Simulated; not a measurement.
Species: the uranium ion U2+. Configuration: [Rn] 5f3.5 7p0.5 (fractional occupations, a model configuration). All-electron calculation, scalar-relativistic Kohn-Sham, BLYP, spin-unpolarised, spherical densities, point nucleus. Program: a radial shooting solver on a logarithmic mesh with Libxc functionals.

Unscreened Slater integrals over Kohn-Sham orbitals (eV).

integral,value
"F0(7p,7p)",5.4497
"F2(7p,7p)",3.0210
"F0(7p,5f)",6.9215
"F2(7p,5f)",1.5034
"G2(7p,5f)",0.43859
"G4(7p,5f)",0.39361
"F0(7p,6p)",6.7813
"F2(7p,6p)",1.8215
"G0(7p,6p)",0.33634
"G2(7p,6p)",0.47297
"F0(7p,6s)",6.9289
"G1(7p,6s)",0.61703
"F0(5f,5f)",16.815
"F2(5f,5f)",8.1575
"F4(5f,5f)",5.2450
"F6(5f,5f)",3.8199
"F0(5f,6p)",14.590
"F2(5f,6p)",6.7960
"G2(5f,6p)",5.0314
"G4(5f,6p)",3.6181
"F0(5f,6s)",16.571
"G3(5f,6s)",5.5821
"F0(6p,6p)",13.473
"F2(6p,6p)",7.3709
"F0(6p,6s)",14.721
"G1(6p,6s)",9.1632
"F0(6s,6s)",16.581

Derived for the open shells (J is the average intra-shell exchange parameter used in DFT+U). 5f: F4/F2 = 0.643, F6/F2 = 0.468, J = (286 F2 + 195 F4 + 250 F6)/6435 = 0.6699 eV. 7p: J = F2/5 = 0.6042 eV.

Timing: the run behind this took 0.22 s of wall time on one thread (processor not recorded).
